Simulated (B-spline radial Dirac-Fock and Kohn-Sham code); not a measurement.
# Ac⁴⁺: non-radiative channels of the N6 vacancy

System: the Ac⁴⁺ ion, configuration [Xe] 4f14 5d10 6s2 6p5.

The computed values come from a radial atomic solver: independent-particle radiative and Coulomb Auger rates from relativistic LDA hole-state orbitals, with Dirac-Fock energies. Kinetic energies are configuration averages from the vacuum level; the two-hole energies are estimated from single-hole states.

```
transition  kinetic energy (eV)  width (meV)  share (%)
   N6-O2P1                 1.27         6.07        7.9
   N6-O2P2                21.51         2.65        3.4
   N6-O2P3                29.88         5.31        6.9
   N6-O3P1                    –         3.03        3.9
   N6-O3P2                    –         2.11        2.7
   N6-O3P3                    –         1.48        1.9
   N6-O4O4                85.28         14.6       18.9
   N6-O4O5                91.43         21.8       28.3
   N6-O5O5                98.03         3.07        4.0
   N6-O4P1                135.8         1.55        2.0
   N6-O5P1                142.1        0.687        0.9
   N6-O4P2                155.9         4.85        6.3
   N6-O5P2                162.0         3.77        4.9
   N6-O4P3                164.2         3.64        4.7
   N6-O5P3                170.5         1.82        2.4
   N6-P1P2                204.5        0.250        0.3
```

A dash stands for an energy that rests on an unreliable hole state.

Channels within a few eV of threshold rest on estimated energies and may be closed in reality. The listed channels hold 99 % of the non-radiative rate. Summed by principal shells, of 0.0772 eV in all: NOO 51.2 %, NOP 47.9 %, NPP 1.0 %.
